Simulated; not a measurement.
Reaction (formal exchange of groups at a B–C bond): `B/C=C/C` + `NS` → `BN` + `C/C=C/S`

Calculated with an electronic-structure code (gas phase, PBE0-D4/def2-TZVP geometries, no zero-point term in ΔE). CCSD(T)/CBS adds triple-zeta CCSD(T) − MP2 to the extrapolated MP2 energy (def2 sets, frozen cores). This one scheme is used for every species. Double bonds are as drawn, so ΔE can hold a change between cis and trans. Functionals use def2-TZVPP. B3LYP here is the variant with VWN-RPA as its local correlation; programs differ in this. HSE06 is defined as in plane-wave codes. Each species was taken in one conformer, which may not be the lowest.

`B/C=C/C`:

Z-matrix (Å, degrees):
```
C
C 1 1.483
H 1 1.091 2 112.0
H 1 1.095 2 110.4 3 121.5
H 1 1.095 2 110.5 3 -121.5
C 2 1.345 1 126.3 3 -0.1
H 2 1.090 1 116.0 3 179.9
B 6 1.525 2 120.7 1 -180.0
H 6 1.090 2 117.3 1 0.0
H 8 1.200 6 118.9 2 -0.1
H 8 1.198 6 122.1 2 179.9
```

`NS`:

```xyz
5

N     0.261    0.070    0.511
S    -0.721   -0.060   -0.873
H     0.285    1.021    0.851
H    -0.055   -0.553    1.240
H     0.231   -0.478   -1.729
```

`BN`:

Cartesian coordinates in Å:
```
B -0.481 0.314 -0.370
N 0.494 -0.323 0.380
H -0.889 -0.217 -1.361
H -0.889 1.379 -0.006
H 0.883 0.065 1.223
H 0.882 -1.218 0.134
```

`C/C=C/S`:

Z-matrix (Å, degrees):
```
C
C 1 1.490
H 1 1.095 2 111.2
H 1 1.092 2 111.4 3 120.6
H 1 1.095 2 111.2 3 -118.8
C 2 1.328 1 124.0 3 -120.6
H 2 1.088 1 116.8 3 59.4
S 6 1.748 2 128.3 1 180.0
H 6 1.087 2 120.4 1 0.1
H 8 1.343 6 97.1 2 0.0
```

```tsv
level	ΔE (kcal/mol)	difference from CCSD(T)/CBS
LDA (SPW92)	-45.2	-2.9
PBE-D4	-42.7	-0.4
revPBE-D4	-41.9	0.4
BLYP-D4	-42.0	0.3
r2SCAN-D4	-43.1	-0.8
B97M-V	-41.8	0.5
PBE0-D4	-42.3	0.0
B3LYP-D4	-41.9	0.4
r2SCANh-D4	-42.9	-0.6
r2SCAN0-D4	-42.7	-0.4
HSE06-D4	-42.3	0.0
BHLYP-D4	-41.3	1.0
CAM-B3LYP-D4	-42.3	0.0
ωB97X-V	-41.2	1.1
ωB97M-V	-41.7	0.6
B2PLYP	-42.4	-0.1
PBE-QIDH	-42.8	-0.5
PBE	-42.5	-0.2
revPBE	-41.6	0.7
BLYP	-41.7	0.6
PBE0	-42.1	0.2
r2SCANh	-42.9	-0.6
HSE06	-42.1	0.2
BHLYP	-41.0	1.3
CAM-B3LYP	-42.1	0.2
LC-ωPBE	-42.6	-0.3
RPA@PBE/def2-TZVPP	-41.2	1.1
HF/def2-SVP	-41.9	0.4
MP2/def2-SVP	-48.7	-6.4
CCSD/def2-SVP	-47.1	-4.8
HF/def2-TZVPP	-38.7	3.6
SCS-MP2/def2-TZVPP	-42.9	-0.6
CCSD/def2-TZVPP	-42.2	0.1
CCSD(T)/def2-TZVPP	-42.8	-0.5
HF/def2-QZVPP	-38.4	3.9
MP2/def2-QZVPP	-43.8	-1.5
SCS-MP2/def2-QZVPP	-42.6	-0.3
HF/CBS(def2)	-38.4	3.9
MP2/CBS(def2)	-43.6	-1.3
CCSD/CBS(def2)	-41.7	0.6
CCSD(T)/CBS	-42.3	0
```

(1) What do rigid-rotor, harmonic-oscillator terms from PBE0-D4/def2-TZVP frequencies (298.15 K, 1 bar) make of the CCSD(T)/CBS value? (Estimate.)

Largest T1 diagnostic among the species: 0.012.

Answers

(1) The program gave: ΔZPE = +0.7 kcal/mol, ΔH = -41.6 kcal/mol, ΔS = -11 J/(mol·K), ΔG = -40.8 kcal/mol.

Leaving LDA and LC-ωPBE aside and taking each functional with its dispersion term where it has one, the values spread over 1.8 kcal/mol, from r2SCAN-D4 to ωB97X-V. LDA lies −2.7 kcal/mol from PBE without D4. At CCSD(T), def2-SVP lies −5.4 kcal/mol from the extrapolated value and def2-TZVPP −0.5 kcal/mol.

CCSD(T)/CBS has its own doubt, a few kJ/mol and more with outer-core shells, so smaller differences from it don't rank the levels.

Wall times of runs on species here (5 to 11 atoms): HSE06-D4/def2-TZVPP single point, 0.65 s on 2 threads; PBE-D4/def2-TZVPP single point (4 runs), 0.7 to 2.8 s each on 2 threads; B3LYP-D4/def2-TZVPP single point (4 runs), 0.8 to 4.8 s each on 2 threads; r2SCAN-D4/def2-TZVPP single point (4 runs), 1.1 to 5.5 s each on 2 threads; CCSD(T)/def2-QZVPP single point (2 runs), 5.5 to 18 s each on 2 threads, plus one NVIDIA H100 GPU for one of the runs; PBE0-D4/def2-TZVP vibrational analysis (4 runs), 9 s to 2.4 min each on 2 threads. They ran on AMD EPYC 7R13 or Arm Neoverse V2 (where recorded). Some hosts and some GPUs were shared, so the times are rough. The program was a development build.
